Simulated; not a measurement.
Reactions of ClF$_{2}$H$_{3}$Si$_{2}$ (`F[SiH](F)[SiH2]Cl`).

Gas-phase electronic energies from the program, PBE0-D4/def2-TZVP geometries. CBS: MP2 limit from def2 TZ/QZ plus the TZ coupled-cluster correction, frozen cores. This one scheme is used for every species. DFT in def2-TZVPP. B3LYP here is the variant with VWN-RPA as its local correlation; programs differ in this. Each species was taken in one conformer, which may not be the lowest.

```
                                                                           reaction  r2SCAN-D4 (kJ/mol)  B3LYP-D4 (kJ/mol)  PBE0-D4 (kJ/mol)  CCSD(T)/CBS(def2) (kJ/mol)
                  `F[SiH](F)[SiH2]Cl` + `CC1CB1O` → `O[SiH](F)[SiH2]Cl` + `CC1CB1F`                  35                 36                36                          38
                             `F[SiH](F)[SiH2]Cl` + HCl → `F[SiH](Cl)[SiH2]Cl` + H–F                  41                 43                33                          39
                           `F[SiH](F)[SiH2]Cl` + `C=C` → `C=C[SiH2][SiH](F)F` + HCl                  87                 87                85                          87
`F[SiH](F)[SiH2]Cl` + `CN[Si](Cl)(Cl)Cl` → `Cl[SiH2]N[Si](Cl)(Cl)Cl` + `C[SiH](F)F`                -177               -171              -165                        -180
                                       `F[SiH](F)[SiH2]Cl` → `F[SiH2]F` + `[SiH]Cl`                 197                174               195                         176
                              `F[SiH](F)[SiH2]Cl` + CH₄ → `C[SiH](F)[SiH2]Cl` + H–F                 146                146               133                         139
            `F[SiH](F)[SiH2]Cl` + `N[SiH](O)O` → `O[SiH](O)N[SiH](F)F` + `[SiH3]Cl`                -103               -101               -93                        -106
                                 `F[SiH](F)[SiH2]Cl` + H₂ → `F[SiH2][SiH2]Cl` + H–F                 133                128               118                         124
                              `F[SiH](F)[SiH2]Cl` + H₂O → `O[SiH](F)[SiH2]Cl` + H–F                  35                 35                32                          34
    `F[SiH](F)[SiH2]Cl` + `N/C=C(\F)[SiH3]` → `F[SiH]([SiH3])[SiH2]Cl` + `NC=C(F)F`                 219                223               205                         233
```

Largest T1 diagnostic: 0.013, for `[SiH]Cl`.

Wall-clock times of runs on species here (2 to 12 atoms): PBE0-D4/def2-TZVPP single point (25 runs), 0.05 to 7 s each on 2 to 8 threads, plus one NVIDIA H100 GPU for 3 of the runs; B3LYP-D4/def2-TZVPP single point (25 runs), 0.1 to 12 s each on 2 to 8 threads, plus one NVIDIA H100 GPU for 3 of the runs; CCSD(T)/def2-TZVPP single point (25 runs), 0.1 s to 4 min each on 2 to 8 threads, plus one NVIDIA H100 GPU for 6 of the runs; PBE0-D4/def2-TZVP vibrational analysis (18 runs), 0.15 s to 4 min each on 2 to 8 threads. They ran on various AMD EPYC, Arm Neoverse and Intel Xeon processors (where recorded). Some hosts and some GPUs were shared with other jobs. The program was a development build.
